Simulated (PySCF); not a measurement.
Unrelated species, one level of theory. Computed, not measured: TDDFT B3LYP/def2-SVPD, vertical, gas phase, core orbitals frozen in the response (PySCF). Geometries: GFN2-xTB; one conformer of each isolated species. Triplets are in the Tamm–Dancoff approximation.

Question: Rank by computed lowest singlet excitation energy, highest first.
A. `CN(CCN)[SiH2]S`
B. `O=C=PC(F)=C(F)F`
C. `C#CC1=C(C(F)(F)F)N=NS1`
D. `OC(F)(F)F`
E. `ClC(Cl)(Cl)C1C=CC=C1`
F. `[C@@H]1(CCN(C1)[SiH3])C#N`
G. `C#Cc1nnc(C(F)(F)F)s1`

Answer: D (8.89 eV), F (5.38 eV), A (5.15 eV), E (4.42 eV), G (3.80 eV), C (3.51 eV), B (2.51 eV).

```
                SMILES  S1 (eV)  T1 (eV)  LUMO (eV)  HOMO (eV)  first f ≥ 0.01 (nm)  α (au)    S1 mainly
             OC(F)(F)F     8.89     8.53      -0.36     -10.58                  139    22.6    H→L (98%)
N#C[C@H]1CCN([SiH3])C1     5.38     5.25      -0.25      -6.63                  230    94.0    H→L (97%)
        CN(CCN)[SiH2]S     5.15     5.09      -0.15      -6.04                  241   104.2  H-1→L (58%)
  ClC(Cl)(Cl)C1C=CC=C1     4.42     2.92      -1.67      -6.69                  280   106.4    H→L (95%)
  C#Cc1nnc(C(F)(F)F)s1     3.80     3.30      -2.96      -8.00                  261    95.1   H→L (100%)
    C#Cc1snnc1C(F)(F)F     3.51     3.03      -3.06      -7.78                  269    92.9    H→L (99%)
       O=C=PC(F)=C(F)F     2.51     2.17      -2.79      -6.65                  258    69.0    H→L (99%)
```

H and L stand for HOMO and LUMO.

Mean S1 by what the SMILES shows (count): single bonds only 7.02 eV (2); a double or triple bond but no aromatic ring 4.10 eV (3); an aromatic ring 3.65 eV (2).

- `OC(F)(F)F`: Löwdin shares by element: HOMO oxygen 67%, fluorine 25% or more; LUMO oxygen 36%, hydrogen 31%, carbon 18%, fluorine 6% or more.
- `N#C[C@H]1CCN([SiH3])C1`: Löwdin shares by element: HOMO nitrogen 54% or more, carbon 16% or more, silicon 8% (atoms not listed hold the other 22%); LUMO silicon 22%, carbon 20% or more (atoms not listed hold the other 57%).
- `CN(CCN)[SiH2]S`: Löwdin shares by element: HOMO sulfur 66%, hydrogen 11% or more, silicon 10%; LUMO hydrogen 28% or more, carbon 14% or more, nitrogen 9% or more (atoms not listed hold the other 48%).
- `ClC(Cl)(Cl)C1C=CC=C1`: Löwdin shares by element: HOMO carbon 84% or more (atoms not listed hold the other 16%); LUMO carbon 55% or more (atoms not listed hold the other 45%).
- `C#Cc1nnc(C(F)(F)F)s1`: Löwdin shares by element: HOMO nitrogen 73%, carbon 16% or more; LUMO carbon 45% or more, sulfur 21% (atoms not listed hold the other 34%).
- `C#Cc1snnc1C(F)(F)F`: Löwdin shares by element: HOMO nitrogen 66%, sulfur 12%, carbon 7% or more (atoms not listed hold the other 16%); LUMO carbon 31% or more, sulfur 22%, nitrogen 17% or more (atoms not listed hold the other 30%).
- `O=C=PC(F)=C(F)F`: Löwdin shares by element: HOMO carbon 46%, phosphorus 30% (atoms not listed hold the other 24%); LUMO carbon 47% or more, oxygen 29%, phosphorus 20%.

Cost: 7 timed runs behind this (TDDFT B3LYP/def2-SVPD; inputs of 6 to 19 atoms) took 7.6 s to 3.2 min of wall time each (median 50 s), on one thread of Intel Xeon Platinum 8488C or Intel Xeon at 2.5 GHz (where recorded). Some hosts were shared with other jobs.
